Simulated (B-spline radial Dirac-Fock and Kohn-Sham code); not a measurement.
# Db 4p3/2: cross section and angular parameters

System: atomic dubnium, [Rn] 5f14 6d3 7s2 (predicted ground configuration); threshold 1608.7 eV (orbital energy of the model). Method: Dirac-Hartree-Slater photoionisation with a Latter tail; cross sections with all multipoles, angular parameters from the dipole term and its interference with E2. Computed with an atomic code on a B-spline grid.

For linearly polarised light dσ/dΩ = σ/(4π) [1 + β P₂(cos θ) + (δ + γ cos²θ) sin θ cos φ], with θ from the polarisation vector and φ the angle between the beam and the projection of the electron momentum on the plane normal to the polarisation.

```
hν (eV)  σ (kb)      β       γ       δ
 2984.4    50.7  1.040   0.424   0.025
   3180    46.1  1.106   0.398   0.017
   4000    31.7  1.297   0.255  -0.002
   4070    30.8  1.309   0.243  -0.002
 5414.7       ?      ?       ?       ?
   7230    10.9  1.593  -0.052   0.008
  11700    4.02  1.718   0.104   0.035
  12000    3.81  1.723   0.125   0.036
  15000    2.32  1.757   0.368   0.048
```

Task: Give the values at Cr Kα (5414.7 eV).

Result: σ = 18.7 kb, β = 1.474, γ = 0.054, δ = -0.003.
